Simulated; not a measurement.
Neutral scandium, configuration [Ar] 3d1 4p2 (not the ground configuration).

Method: non-relativistic Kohn-Sham, PBEsol, spin-polarised, spherical densities, point nucleus; open shells are filled with parallel spins first; computed with a radial shooting solver on a logarithmic mesh with Libxc functionals.

Energy parts (hartree):
part                       energy
total                  -759.31305
kinetic                 758.50843
electron-nucleus      -1797.09854
Hartree                 316.98785
exchange-correlation    -37.71079

Orbitals (lengths in bohr, moments of r in powers of bohr; r(max) is where P^2 peaks; r(90%) holds 90 % of the orbital's charge):
| orbital | occ. | eigenvalue (hartree) | <r> | r(90%) | <1/r> | r(max) |
|---|---|---|---|---|---|---|
| 1s up | 1 | -160.4975 | 0.07366 | 0.131 | 20.51 | 0.04840 |
| 1s down | 1 | -160.4965 | 0.07366 | 0.131 | 20.51 | 0.04840 |
| 2s up | 1 | -17.31412 | 0.3465 | 0.539 | 4.244 | 0.2862 |
| 2s down | 1 | -17.30435 | 0.3464 | 0.538 | 4.246 | 0.2862 |
| 2p up | 3 | -14.31876 | 0.3089 | 0.509 | 4.179 | 0.2333 |
| 2p down | 3 | -14.31057 | 0.3087 | 0.508 | 4.181 | 0.2333 |
| 3s up | 1 | -2.08917 | 1.082 | 1.62 | 1.294 | 0.9329 |
| 3s down | 1 | -2.05562 | 1.081 | 1.62 | 1.295 | 0.9329 |
| 3p up | 3 | -1.32684 | 1.169 | 1.80 | 1.171 | 0.9704 |
| 3p down | 3 | -1.29258 | 1.167 | 1.80 | 1.172 | 0.9701 |
| 3d up | 1 | -0.21102 | 1.737 | 3.08 | 0.7944 | 1.087 |
| 3d down | 0 | -0.17057 | 1.651 | 2.88 | 0.8164 | 1.081 |
| 4p up | 2 | -0.10387 | 4.507 | 6.75 | 0.2829 | 3.821 |

The highest occupied level is 4p up at -2.826 eV. The configuration is held as typed, so some empty levels lie below it. Summed over all electrons, <r^2> = 64.02 bohr^2, which gives a Langevin (diamagnetic) susceptibility term of -50.7 x 10^-6 cm^3/mol. The electron density at the nucleus is 6171 e/bohr^3. Virial ratio -V/T = 2.00106. Spin moment in Bohr magnetons: 3. The density falls to 0.001 e/bohr^3 at r = 5.35 bohr. The spin density at the nucleus is -0.2178 e/bohr^3 (1s -0.0265, 2s -0.1885, 3s -0.0028), a Fermi contact field of -11.4 T.

Timing: the run behind this needed 0.18 s on one thread (processor not recorded).
